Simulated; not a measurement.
Isolated molecules relaxed with PBE0-D4/def2-TZVP; ΔE leaves out vibrations. CCSD(T)/CBS is the MP2 limit (def2-TZVPP, def2-QZVPP) plus CCSD(T) − MP2 in def2-TZVPP, frozen cores. Functionals use def2-TZVPP. Scalar relativity is left out up to krypton. Each species was taken in one conformer, which may not be the lowest.

Reaction (redistribution): `C[SiH2]C[SiH2]F` + `[NH2][Zn][SH]` → `C[SiH2][Zn][NH2]` + `F[SiH2]CS`

```json
{"level": "ωB97M-V", "ΔE (kJ/mol)": "139.0"}
{"level": "PBE", "ΔE (kJ/mol)": "121.7"}
{"level": "r2SCAN", "ΔE (kJ/mol)": "137.7"}
{"level": "PBE0", "ΔE (kJ/mol)": "131.1"}
{"level": "SCS-MP2/def2-TZVPP", "ΔE (kJ/mol)": "144.0"}
{"level": "CCSD/def2-TZVPP", "ΔE (kJ/mol)": "142.9"}
{"level": "HF/def2-QZVPP", "ΔE (kJ/mol)": "154.3"}
{"level": "MP2/def2-QZVPP", "ΔE (kJ/mol)": "149.0"}
```

**Question.** What does CCSD(T)/CBS give? (An estimate is asked.)

**Answer.** The program gave: +143.0 kJ/mol. The listed levels differ from it by -4.0, -21.3, -5.3, -11.9, 1.0, -0.1, 11.3, 6.0 kJ/mol.

Largest T1 diagnostic among the species: 0.015.

From PBE to PBE0 (25 % exact exchange), in def2-TZVPP and without D4, ΔE moves by +9.5 kJ/mol. The D4 term adds +3.4 kJ/mol with B3LYP and +2.2 kJ/mol with PBE0; it sums over pairs of atoms, weighted by their polarisabilities, and B3LYP, whose exchange is more repulsive, gets the larger term. In def2-TZVPP, CCSD(T) changes the Hartree–Fock value by −11.6 kJ/mol (the triples alone add −1.9 kJ/mol) and MP2 changes it by −5.3 kJ/mol.

B3LYP here is the variant with VWN-RPA as its local correlation; programs differ in this.

CCSD(T)/CBS has its own doubt, a few kJ/mol, so smaller differences from it don't rank the levels.

Wall-clock times of runs on species here (6 to 14 atoms): PBE0-D4/def2-TZVPP single point (4 runs), 1.4 to 7.5 s each; wB97M-V/def2-TZVPP single point (4 runs), 5.5 to 22 s each; PBE0-D4/def2-TZVP relaxation (4 runs), 11 s to 2.9 min each; CCSD(T)/def2-TZVPP single point (2 runs), 71 s to 15 min each. They ran on 2 to 4 threads of various AMD EPYC, Arm Neoverse and Intel Xeon processors. The hosts were shared, and the program was a development build.
